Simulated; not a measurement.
Species: the thorium ion Th+. Configuration: [Rn] 6d1 7s2. Calculated with a radial shooting solver on a logarithmic mesh with Libxc functionals: Dirac Kohn-Sham, PBEsol, spin-unpolarised, spherical densities, finite nucleus; open shells are shared between the two j in proportion to 2j + 1; Fermi nuclear charge, rms radius 5.7848 fm.

Normalised radial functions P(r) = r R(r) (large component), r in bohr:

r           6s1/2    6d5/2    7p1/2
0.002419   0.1015   0.0000   0.0079
0.003332   0.1155   0.0001   0.0111
0.004625   0.1250   0.0003   0.0158
0.00642    0.1238   0.0008   0.0223
0.008842   0.1049   0.0018   0.0310
0.01227    0.0593   0.0042   0.0421
0.01704   -0.0160   0.0096   0.0535
0.02346   -0.1069   0.0203   0.0606
0.03257   -0.1804   0.0407   0.0552
0.04522   -0.1703   0.0735   0.0270
0.06227   -0.0331   0.1129  -0.0238
0.08644    0.1821   0.1385  -0.0752
0.119      0.2621   0.1081  -0.0743
0.1653     0.0237  -0.0087   0.0108
0.2294    -0.3306  -0.1564   0.1096
0.3159    -0.2569  -0.1823   0.0785
0.4386     0.2989   0.0048  -0.0910
0.6088     0.5260   0.2573  -0.1705
0.8384    -0.0709   0.2800   0.0024
1.164     -0.8370  -0.0262   0.2455
1.616     -0.9223  -0.4374   0.2200
2.225     -0.4992  -0.6490  -0.1056
3.089     -0.1379  -0.5818  -0.4615
4.253     -0.0191  -0.3588  -0.5531
5.905     -0.0010  -0.1383  -0.3609
8.197     0.0000  -0.0302  -0.1316
11.29     0.0000  -0.0032  -0.0245
15.67     0.0000  -0.0001  -0.0018

6s1/2: eigenvalue -53.059 eV, 5 radial nodes at r = 0.0160, 0.0656, 0.169, 0.373, 0.816 bohr, <r> = 1.53 bohr, 90 % of the charge inside 2.17 bohr. 6d5/2: eigenvalue -9.288 eV, 3 radial nodes at r = 0.162, 0.436, 1.14 bohr, <r> = 2.90 bohr, 90 % of the charge inside 4.36 bohr. 7p1/2 (empty): eigenvalue -6.687 eV, 5 radial nodes at r = 0.0543, 0.160, 0.373, 0.836, 2.04 bohr, <r> = 4.43 bohr, 90 % of the charge inside 6.37 bohr.

Run time: the calculation behind this needed 0.23 s of wall time on one thread (processor not recorded).
